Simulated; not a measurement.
Species: the palladium ion Pd+. Configuration: [Kr] 4d9.

All-electron calculation, scalar-relativistic Kohn-Sham, SCAN, spin-unpolarised, spherical densities, finite nucleus; meta-GGA in the generalised Kohn-Sham scheme; Fermi nuclear charge, rms radius 4.5318 fm. Program: a radial shooting solver on a logarithmic mesh with Libxc functionals.

Energy parts (Ry):
part                        energy
total                 -10093.04633
kinetic                10469.12467
electron-nucleus      -24352.06227
Hartree                 4078.83739
exchange-correlation    -288.94612

Orbitals (lengths in bohr, moments of r in powers of bohr; r(max) is where P^2 peaks):
orbital	occ.	eigenvalue (Ry)	<1/r>	r(max)	<r^4>
1s	2	-1780.527	48.23	0.02066	4.892e-06
2s	2	-261.7594	10.96	0.1167	0.0008745
2p	6	-234.5118	10.58	0.09344	0.0006284
3s	2	-48.31998	3.839	0.3412	0.04119
3p	6	-39.27870	3.651	0.3347	0.04449
3d	10	-24.98819	3.418	0.2829	0.04395
4s	2	-7.29999	1.445	0.8541	1.567
4p	6	-4.71606	1.296	0.9117	2.461
4d	9	-1.08121	0.9329	1.085	13.91

The highest occupied level is 4d at -14.711 eV. The density falls to 0.001 e/bohr^3 at r = 3.64 bohr. The electron density at the nucleus is 1.359e+05 e/bohr^3 (large components only).

The calculation behind this took 0.13 s of wall time on one thread (processor not recorded).
